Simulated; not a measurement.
A structure relaxed at PBE-D4/def2-SVP, charge 0, singlet:

```xyz
18

C    -3.193   -1.900    0.119
C    -3.682   -0.704    0.006
C    -3.671    0.588   -0.105
C    -3.272    1.817   -0.208
C    -2.430    2.801   -0.281
C    -1.331    3.487   -0.325
C    -0.052    3.703   -0.324
C     1.231    3.525   -0.289
C     2.350    2.873   -0.217
C     3.218    1.915   -0.117
C     3.653    0.699   -0.005
C     3.699   -0.592    0.110
C     3.246   -1.803    0.210
C     2.449   -2.823    0.284
C     1.321   -3.460    0.322
C     0.053   -3.733    0.324
C    -1.222   -3.498    0.282
C    -2.368   -2.896    0.215
```

(1) Give its formula and point group.

(2) Summarise the bond lengths by kind (pairs closer than 1.2 times the sum of covalent radii, bridged metal pairs left out).

Answers

(1) C18 (started as a model of: cyclo[18]carbon). Point group D18h (tolerance 0.1 Å).

(2) 18 × C–C 1.30 Å.

Run time: a run of the PBE-D4/def2-SVP relaxation behind this (18 atoms in its input) took 31 s of wall time on 4 threads of Arm Neoverse V2. The host was shared, so the time is rough. The program was a development build.
